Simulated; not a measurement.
Input:

Input:
```yaml
crystal:
  periodic: [false, false, false]
  atoms:
    - {symbol: O, position_ang: [0.25400641, 0.26960197, 0.01038281]}
    - {symbol: H, position_ang: [-0.60530210, -0.16674528, -0.00407789]}
    - {symbol: H, position_ang: [0.89953523, -0.44384545, -0.02398374]}
    - {symbol: H, position_ang: [-2.32628439, -1.54622504, -0.05500082]}
basis:
  gaussian:
    orbitals: def2-TZVP
hamiltonian:
  xc: b3lyp
  dispersion: d3bj
magnetization: {spin_polarized: true, initial_magnetization: 1}
phonons: {temperatures: {t_min: 298.15, t_max: 298.15, t_step: 100}}
```

Question: Which total energy does the run end on?

Answer: -76.96635 Eh (B3LYP-D3(BJ)/def2-TZVP). The basis has 49 functions.
